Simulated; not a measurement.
Reactions of `C#CB(O)F`.

Calculated with an electronic-structure code (gas phase, PBE0-D4/def2-TZVP geometries, no zero-point term in ΔE). CCSD(T)/CBS is the MP2 limit (def2-TZVPP, def2-QZVPP) plus CCSD(T) − MP2 in def2-TZVPP, frozen cores. This one scheme is used for every species. DFT in def2-TZVPP. For Br outer-core shells are correlated without core-valence functions, which leaves a few kJ/mol of doubt a bond. Scalar relativity is left out up to krypton. One conformer a species, not always the lowest.

```json
{"reaction": "`C#CB(O)F` + `C[SiH2]Br` → `OB(F)[SiH2]Br` + `C#CC`", "ωB97M-V (kcal/mol)": "20.4", "r2SCAN-D4 (kcal/mol)": "19.9", "CCSD/CBS(def2) (kcal/mol)": "20.7"}
{"reaction": "`C#CB(O)F` + `OBO` → `C#CBO` + `OB(O)F`", "ωB97M-V (kcal/mol)": "1.1", "r2SCAN-D4 (kcal/mol)": "1.0", "CCSD/CBS(def2) (kcal/mol)": "0.8"}
{"reaction": "`C#CB(O)F` + `[OH][AlH][OH]` → `C#[C][Al]([OH])[OH]` + `OBF`", "ωB97M-V (kcal/mol)": "-5.2", "r2SCAN-D4 (kcal/mol)": "-4.9", "CCSD/CBS(def2) (kcal/mol)": "-6.1"}
{"reaction": "`C#CB(O)F` + `F[Si]([SiH3])([SiH3])Cl` → `C#CB(F)F` + `O[Si]([SiH3])([SiH3])Cl`", "ωB97M-V (kcal/mol)": "6.9", "r2SCAN-D4 (kcal/mol)": "6.9", "CCSD/CBS(def2) (kcal/mol)": "7.1"}
{"reaction": "`C#CB(O)F` + `C[SiH](Cl)CF` → `OB(F)CF` + `C#C[SiH](C)Cl`", "ωB97M-V (kcal/mol)": "-3.8", "r2SCAN-D4 (kcal/mol)": "-3.6", "CCSD/CBS(def2) (kcal/mol)": "-4.3"}
```

Problem. Give the CCSD(T)/CBS values in the same order. (An estimate is asked.)

Solution. The program gave: 20.5, 1.0, -6.1, 6.9, -4.2 kcal/mol.

Largest T1 diagnostic: 0.015, for `C#CBO`.

Wall times of runs on species here (5 to 12 atoms): PBE0-D4/def2-TZVPP single point (16 runs), 0.45 to 20 s each on 2 to 4 threads; PBE0-D4/def2-TZVP vibrational analysis (14 runs), 11 s to 3.5 min each on 2 to 4 threads, plus one NVIDIA H100 GPU for one of the runs. They ran on various AMD EPYC, Arm Neoverse and Intel Xeon processors (where recorded). Some hosts and some GPUs were shared with other jobs. The program was a development build.
